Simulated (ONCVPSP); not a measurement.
## Logarithmic derivatives: lanthanum, ONCV

La, optimised norm-conserving Vanderbilt (ONCV), made with ONCVPSP 4.0.1 (LDA (Perdew-Wang 92), scalar-relativistic). Core [Kr] 4d10, reference 5s2 5p6 5d1.5 6s1.5. Waves: 5s+6s: rc 2.80 bohr, ncon 5, nbas 8, qcut 4.1 1/bohr, 2 projectors; 5p: rc 2.90 bohr, ncon 4, nbas 7, qcut 3.7 1/bohr, 1 projector; 5d: rc 3.85 bohr, ncon 4, nbas 9, qcut 3.5 1/bohr, 3 projectors, debl 3 Ha; f scattering state at 0.03 Ha: rc 4.00 bohr, ncon 4, nbas 8, qcut 3 1/bohr, 1 projector. Local part: polynomial inside 1.85 bohr (lpopt 4, dvloc0 3 Ha). Core correction: Teter function, fcfact 6, rcfact 1.2.

In the f channel the program set the typed energies aside and used -0.138 Ha.

The phase is arctan(r·R′/R) of the radial function R(r), unwrapped; energies in Ha, scanned from -3 to 5 Ha. A pole is an energy at which the radial function vanishes at the test radius. The pseudo phase is shifted by a multiple of π to meet the all-electron one at the reference energy, and phase errors are pseudo minus all-electron; the curves can meet again beyond the range given. Levels narrower than the energy grid can be missing from the lists of poles.

| channel | radius (bohr) | reference energy (Ha) | poles, all-electron | poles, pseudo | unbroken range about the reference energy with phases within 0.05 rad | phase error 1 Ha above the reference energy (rad) |
| --- | --- | --- | --- | --- | --- | --- |
| s | 2.84 | -0.13 | -1.32, 1.86 | -1.32, 1.78, 4.39 | below 2.5 | -0.003 |
| p | 2.94 | -0.80 | -0.66, 2.23 | -0.66, 1.80 | below 0.1 | -0.108 |
| d | 3.90 | -0.10 | 0.05, 1.51, 3.87 | 0.14, 3.44 | -0.1 to 0.0 | +2.721 |
| f | 4.07 | -0.14 | -0.13, 0.86, 2.35, 4.52 | -0.13, 1.91, 4.21 | below 0.0 | +0.302 |

Phases in the s channel:

| E (Ha) | all-electron | pseudo |
| --- | --- | --- |
| -2.98 | 1.373 | 1.373 |
| -2.54 | 1.342 | 1.342 |
| -2.10 | 1.284 | 1.284 |
| -1.66 | 1.015 | 1.014 |
| -1.22 | -1.683 | -1.683 |
| -0.78 | -1.887 | -1.887 |
| -0.34 | -2.176 | -2.176 |
| 0.10 | -3.302 | -3.303 |
| 0.54 | -4.300 | -4.302 |
| 0.98 | -4.543 | -4.546 |
| 1.42 | -4.646 | -4.652 |
| 1.86 | -4.712 | -4.724 |
| 2.30 | -4.769 | -4.799 |
| 2.74 | -4.838 | -4.944 |
| 3.18 | -4.959 | -6.447 |
| 3.62 | -5.405 | -7.670 |
| 4.06 | -7.197 | -7.802 |
| 4.50 | -7.610 | -7.870 |
| 4.94 | -7.721 | -7.939 |

Run time: the ONCVPSP run behind this took 4.3 s on one thread (processor not recorded).
